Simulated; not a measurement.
A set of 12 reactions (ligand exchange), with CCSD(T)/CBS values in kJ/mol:

```csv
reaction,ΔE
`[GeH3][SiH]1CN1` + CH₃OH → `C[O][GeH3]` + `C1N[SiH2]1`,0.7
`CO[SiH2]S[SiH2]Cl` + `B[SeH]` → `B[Se][SiH2]Cl` + `CO[SiH2]S`,13.5
`[SiH3][O][AlH][O][SiH3]` + H–F → `[F][AlH][O][SiH3]` + `O[SiH3]`,-22.2
`[SiH3]O[Si]Br` + `[SiH3]N[SiH3]` → `[SiH3]N([SiH3])[Si]Br` + `O[SiH3]`,41.4
`BO[SiH2]SC` + `O[SiH3]` → `CS[SiH2]O[SiH3]` + `BO`,-28.3
`BC(Cl)I` + `N[SiH]([SiH3])S` → `BN[SiH]([SiH3])S` + `ClCI`,-106.4
`[SiH3][GeH]1[CH2][O]1` + HCl → `[Cl][GeH]1[CH2][O]1` + SiH₄,-41.2
`C[CH2][Ga]([F])[F]` + HI → `[F][Ga]([F])[I]` + `CC`,-117.1
`N#[C][Ge]([Cl])([Cl])[Cl]` + H–F → `N#[C][Ge]([F])([Cl])[Cl]` + HCl,13.6
`C[N]([GeH3])[InH2]` + `[CH3][Al]([OH])[F]` → `[CH3][Al]([F])[O][GeH3]` + `C[NH][InH2]`,-20.1
`BCS[SiH2]F` + `N=C(N)S` → `N=C(S)N[SiH2]F` + `BCS`,-1.9
`C[S][SnH2][Cl]` + CH₃OH → `C[O][SnH2][S]C` + HCl,76.3
```

Program: an electronic-structure code. Geometries: PBE0-D4/def2-TZVP. ΔE: electronic, gas phase. CBS: MP2 limit from def2 TZ/QZ plus the TZ coupled-cluster correction, frozen cores. This one scheme is used for every species. DFT in def2-TZVPP. B3LYP here is the variant with VWN-RPA as its local correlation; programs differ in this. Elements past krypton have def2 core potentials. For Br, Ga, Ge, I, In, Se, Sn outer-core shells are correlated without core-valence functions, which leaves a few kJ/mol of doubt a bond. Scalar relativity is left out up to krypton. One conformer a species, not always the lowest. Close contacts that the SMILES don't draw, and that count in the energies: I···B 2.47 Å in `BC(Cl)I`.

Give the mean, mean absolute and largest difference (level minus CCSD(T)/CBS, kJ/mol) for: PBE-D4, PBE0-D4, ωB97X-V, ωB97M-V, B2PLYP, PBE, B3LYP, HF/def2-TZVPP, CCSD/def2-TZVPP, CCSD(T)/def2-TZVPP, MP2/def2-QZVPP, SCS-MP2/def2-QZVPP, MP2/CBS(def2), CCSD/CBS(def2). (Best estimate.)

The calculation gave: 
```csv
level,mean,mean absolute,largest
PBE-D4,2.9,5.1,12.6
PBE0-D4,2.1,4.5,10.6
ωB97X-V,-2.9,5.2,-10.5
ωB97M-V,-1.8,4.0,-8.2
B2PLYP,-3.2,5.7,-11.3
PBE,1.9,6.3,12.8
B3LYP,-2.8,7.8,18.1
HF/def2-TZVPP,-9.5,17.6,29.7
CCSD/def2-TZVPP,-3.0,4.0,-8.0
CCSD(T)/def2-TZVPP,-2.1,2.5,-5.0
MP2/def2-QZVPP,-0.6,2.8,-6.2
SCS-MP2/def2-QZVPP,-3.3,3.9,-12.1
MP2/CBS(def2),0.5,3.2,7.4
CCSD/CBS(def2),-0.9,2.3,5.3
```

The largest T1 diagnostic in the set is 0.016, for `C[NH][InH2]` (customary mark 0.02).

CCSD(T)/CBS is a level of theory with its own doubt, and the functionals carry their triple-zeta basis error, so these figures describe this set and don't rank the functionals.

Wall-clock times of runs on species here (2 to 13 atoms): PBE-D4/def2-TZVPP single point (42 runs), 0.2 to 10 s each on 2 to 4 threads, plus one NVIDIA H100 GPU for 4 of the runs; wB97X-V/def2-TZVPP single point (42 runs), 0.4 to 14 s each on 2 to 4 threads, plus one NVIDIA H100 GPU for 4 of the runs; MP2/def2-QZVPP single point (29 runs), 4.3 to 47 s each on 2 to 4 threads, plus one NVIDIA H100 GPU for 4 of the runs; PBE0-D4/def2-TZVP vibrational analysis (32 runs), 1.2 s to 5.9 min each on 2 to 4 threads, plus one NVIDIA H100 GPU for 3 of the runs. They ran on various AMD EPYC, Arm Neoverse and Intel Xeon processors (where recorded). Some hosts and some GPUs were shared with other jobs. The program was a development build.
